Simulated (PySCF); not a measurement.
F$_{2}$Sn, charge -1, doublet, geometry from GFN2-xTB (such geometries of metal compounds can be far from the true shape) (a state made from the parent by changing its charge; the spin is typed, not shown lowest) (core potentials on Sn); M062X/def2-SVP run with PySCF.

A correct input:

The PySCF input:
```python
from pyscf import gto, scf, dft

mol = gto.Mole()
mol.atom = '''
    Sn    0.01391959   -0.00751882    0.33026563
    F     0.87048971    1.67444647   -0.91807744
    F    -0.94782076   -1.63267523   -0.91673164
'''
mol.basis = 'def2-svp'
mol.ecp = {'Sn': 'def2-svp'}
mol.charge = -1
mol.spin = 1
mol.verbose = 3
mol.build()

mf = dft.UKS(mol)
mf.xc = 'm062x'
mf.kernel()
```

It converges to -413.75734 Eh.

Edit:
```diff
 mol.ecp = {'Sn': 'def2-svp'}
-mol.charge = -1
 mol.spin = 1
```

Q: Predict the outcome of the edited job.

A: The charge was left out. The run stops with an error: `RuntimeError: Electron number 40 and spin 1 are not consistent`.

Edit:
```diff
 mol.basis = 'def2-svp'
-mol.ecp = {'Sn': 'def2-svp'}
 mol.charge = -1
```

Q: What happens when this is run?

A: The core potential that belongs to the basis was left out. The run ends without an error, but with the wrong result: -1844.23423 Eh against -413.75734 Eh for the correct input (-1430.48 Eh). Signs: nuclear repulsion 221.81 Eh in place of 103.96 Eh; electrons (alpha, beta) 35, 34 in place of 21, 20; <S^2> 0.75 in place of 0.76.

Edit:
```diff
 mol.charge = -1
-mol.spin = 1
+mol.spin = 2
 mol.build()
```

Q: What happens when this is run?

A: spin was given the multiplicity 2S+1, but PySCF reads 2S. The run stops with an error: `RuntimeError: Electron number 41 and spin 2 are not consistent`.
